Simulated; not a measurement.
Lv I, 116 electrons, occupied as [Rn] 5f14 6d10 7s2 7p4 (a chosen configuration; the ground configuration is not known).

Method: Dirac Kohn-Sham, PW91, spin-unpolarised, spherical densities, finite nucleus; open shells are shared between the two j in proportion to 2j + 1; Fermi nuclear charge, rms radius 6.12 fm (estimated from 0.836 A^(1/3) + 0.57 fm); computed with a radial shooting solver on a logarithmic mesh with Libxc functionals.

Energy parts (hartree):
| part | energy |
|---|---|
| total | -52242.6548 |
| kinetic | 77916.3349 |
| electron-nucleus | -147743.7354 |
| Hartree | 18345.1036 |
| exchange-correlation | -760.3580 |

Orbitals (lengths in bohr, moments of r in powers of bohr; <r^-3> diverges for s and p1/2):
orbital,occ.,eigenvalue (hartree),<r^-3>
1s1/2,2,-7753.858,-
2s1/2,2,-1604.210,-
2p1/2,2,-1570.214,-
2p3/2,4,-1080.673,85130
3s1/2,2,-433.6932,-
3p1/2,2,-415.6035,-
3p3/2,4,-296.4927,23560
3d3/2,4,-266.7451,4280
3d5/2,6,-247.3943,2751
4s1/2,2,-126.3479,-
4p1/2,2,-117.1467,-
4p3/2,4,-82.80379,7029
4d3/2,4,-68.21186,1258
4d5/2,6,-62.90126,777.1
4f5/2,6,-43.80803,213.9
4f7/2,8,-42.22723,192.2
5s1/2,2,-34.15806,-
5p1/2,2,-29.91394,-
5p3/2,4,-19.82123,2061
5d3/2,4,-13.56790,337.7
5d5/2,6,-12.17862,204.1
5f5/2,6,-4.71340,43.79
5f7/2,8,-4.39991,38.70
6s1/2,2,-6.92315,-
6p1/2,2,-5.30073,-
6p3/2,4,-2.99578,442.5
6d3/2,4,-1.07050,51.63
6d5/2,6,-0.86566,29.37
7s1/2,2,-0.77262,-
7p1/2,1.33333,-0.38704,-
7p3/2,2.66667,-0.15067,36.19

The highest occupied level is 7p3/2 at -4.100 eV. Summed over all electrons, <r^2> = 98.07 bohr^2, which gives a Langevin (diamagnetic) susceptibility term of -77.7 x 10^-6 cm^3/mol. The electron density at the nucleus is 5.052e+07 e/bohr^3. The density falls to 0.001 e/bohr^3 at r = 4.93 bohr.

Run time: the calculation behind this took 0.31 s (wall time) on one thread (processor not recorded).
